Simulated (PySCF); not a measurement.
Level of theory: PBE-D3(BJ)/def2-TZVP // B3LYP-D3(BJ)/def2-SVP in PySCF. Isolated molecules, 0 K electronic values unless said otherwise. 

Reference species: [B(Cl)3(NH3)] (neutral, multiplicity 1).

The HOMO–LUMO gap is 5.52 eV. The S1 oscillator strength is 0.000 and the dipole moment is 6.01 D.

Changed species: [B(Cl)3(CH3CN)] (adduct with CH3CN; the reference has adduct with NH3).

Problem. Predict the effect on the HOMO–LUMO gap, S1 oscillator strength and dipole moment.

Solution. the HOMO–LUMO gap falls by 1.72 eV, to 3.80 eV; the S1 oscillator strength is nearly the same; the dipole moment goes up by 3.19 D, to 9.20 D.
